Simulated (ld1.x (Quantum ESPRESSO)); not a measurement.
Transferability test, TM potential for calcium (Ca)

| Quantity | Value |
| --- | --- |
| Element | Ca (Z = 20) |
| Generator | ld1.x (Quantum ESPRESSO) 7.5 |
| Type | norm-conserving Troullier–Martins (Kleinman–Bylander form) |
| Functional | LDA (PZ) |
| Relativity | scalar-relativistic |
| Frozen core | [Ne] 3s2 |
| Valence charge | 8 |
| Reference configuration | 3p6 3d0 4s2 4p0 |
| Partial waves | 3p (bound): rc 1.35 bohr; 3d (bound, empty): rc 2.15 bohr; 4s (bound): rc 2.85 bohr |
| Local potential | the s channel |
| Core correction | Bessel-smoothed model core inside 0.70 bohr |

Energies are relative to the spin-unpolarised reference configuration 3p6 3d0 4s2 4p0; without spin polarisation the order of configurations can differ from experiment. Spin-polarised rows fill each open shell by Hund’s rule, majority spin first.

```csv
valence configuration,charge,ΔE all-electron (eV),error AE − PS (meV)
3p6 3d0 4s1 4p0,+1,6.463,+3.2
3p6 3d0 4s0 4p0,+2,18.413,+1.7
3p6 3d0 4s1.5 4p0,+0.5,2.567,+0.7
3p6 3d0 4s0 4p2,0,5.117,-1020
3p6 3d1 4s0 4p0,+1,7.799,-118
3p6 3d1 4s1 4p0,0,2.242,-63
3p6 3d0 4s0 4p1,+1,9.585,-761
3p6 3d0 4s1 4p0 (spin-polarised),+1,6.255,+3.2
3p6 3d0 4s1.5 4p0 (spin-polarised),+0.5,2.528,+0.9
```

Levels in the configuration 3p6 3d0 4s0 4p2:

```csv
level,all-electron (eV),pseudo (eV)
3p,-30.547,-31.712
4p,-2.427,-2.337
```

The calculation behind this took 1.1 s of wall time on one thread (processor not recorded).
